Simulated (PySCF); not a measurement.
C3H11NSi2.
Atom-mapped SMILES: `[NH2:1][Si@@H:2]([SiH3:3])[CH:4]1[CH2:5][CH2:6]1`

Geometry (PBE0-D3(BJ)/def2-SVP, Å), atoms numbered from 1 in this order:
```xyz
17
C3H11NSi2 angstrom
N     -0.5590    1.3964   -1.3608
Si    -0.6083    0.7928    0.2729
Si    -2.4779   -0.6158    0.4401
C      0.9513   -0.1877    0.5897
C      1.4002   -1.2102   -0.4259
C      2.1881    0.0436   -0.2472
H     -1.4229    1.4640   -1.8865
H      0.0410    2.1855   -1.5791
H     -0.7168    1.8678    1.3198
H     -3.7548    0.1173    0.1601
H     -2.3748   -1.7481   -0.5346
H     -2.5666   -1.1906    1.8197
H      1.1371   -0.4470    1.6386
H      1.8200   -2.1499   -0.0570
H      0.8098   -1.3043   -1.3431
H      2.1391    0.7854   -1.0501
H      3.1584   -0.0137    0.2539
```

NICS = −σ at a ghost point: NICS(0) at the centroid of the ring atoms, NICS(1) 1 Å to either side along the normal of their mean plane, zz for the tensor component along that normal. Level: GIAO PBE0/pcSseg-1 (PySCF, non-relativistic, gas phase) on the PBE0-D3(BJ)/def2-SVP geometry, one conformer.

Ring bond lengths (Å), with Mayer bond orders in brackets: C4–C5 1.509 (0.95), C5–C6 1.492 (0.97), C6–C4 1.511 (0.96).

Question: What do the NICS probes read (ppm)?

Answer: 
| ring | type | NICS(0) | NICS(1), two faces | NICS(1)zz, two faces | rms pucker (Å) | centre to ring atoms, mean (Å) |
| --- | --- | --- | --- | --- | --- | --- |
| C4–C5–C6 | 3-membered carbocycle; formal bonds all single | -45.6 | -9.8 / -8.1 | -25.8 / -23.9 | 0.00 | 0.87 |

Question: What can be read from them?

Answer: 
- C4–C5–C6: mean NICS(1)zz -24.9 ppm, shielded. C4, C5, C6 have four or more neighbours, and the NICS criterion for π rings isn't applied. NICS(0) lies 37 ppm below the mean NICS(1).

Question: What field does 14.1 T along the ring normal induce along that normal at the second NICS(1) probe listed for ring C4–C5–C6, 1 Å off the ring?

Answer: NICSzz × B0 = -23.9 ppm × 14.1 T = -337 μT, against the applied field.

Question: What are the shieldings of the ring atoms and their hydrogens in the same run (means over atoms taken as equivalent)?

Answer: 
```csv
atoms,environment,σ isotropic (ppm)
C4,sp3 carbon bound to silicon,189.2
C5,three-membered-ring carbon,182.0
C6,three-membered-ring carbon,181.7
H13,methine hydrogen,31.84
H14,methylene hydrogen,30.67
H15,methylene hydrogen,30.72
H16,methylene hydrogen,30.83
H17,methylene hydrogen,30.63
```

Question: How do the values depend on the level or the medium?

Answer: 
```
                level  NICS(0), C4–C5–C6  mean NICS(1)zz, C4–C5–C6
   PBE0/pcSseg-1, gas              -45.6                     -24.9
wB97X-D/pcSseg-1, gas              -45.6                     -24.9
```

The geometry is the same throughout.

Hardware: an Arm Neoverse V1 with one thread, on a shared host. Cost: 21 s of wall time. This is the whole shielding run at PBE0/pcSseg-1, SCF included.
